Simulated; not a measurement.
Reactions of C2H2BCl (`ClC1=CB1`).

Gas-phase electronic energies from the program, PBE0-D4/def2-TZVP geometries. CBS: MP2 limit from def2 TZ/QZ plus the TZ coupled-cluster correction, frozen cores. This one scheme is used for every species, atoms too. DFT in def2-TZVPP. Open shells (•) are unrestricted, without spin–orbit coupling. Spin–orbit coupling would lower the free atoms: a little for B, C, Cl.

```tsv
reaction	CCSD(T)/CBS(def2) (kJ/mol)
`ClC1=CB1` + H₂ → `B1C=C1` + HCl	-73
`ClC1=CB1` → B• + 2 C• + Cl• + 2 H•	2399
`ClC1=CB1` + H–F → `FC1=CB1` + HCl	32
`ClC1=CB1` → `ClB1C=C1`	?
```

Question: Fill in the missing values. (An estimate is asked.)

Answer: The calculation gave: `ClC1=CB1` → `ClB1C=C1`: -122.1 kJ/mol.

Largest T1 diagnostic: 0.014, for B•.

Wall times of runs on species here: PBE0-D4/def2-TZVP vibrational analysis (7 runs), 0.15 to 34 s each. They ran on 2 threads of various AMD EPYC and Arm Neoverse processors (where recorded). Some shared hosts; development build.
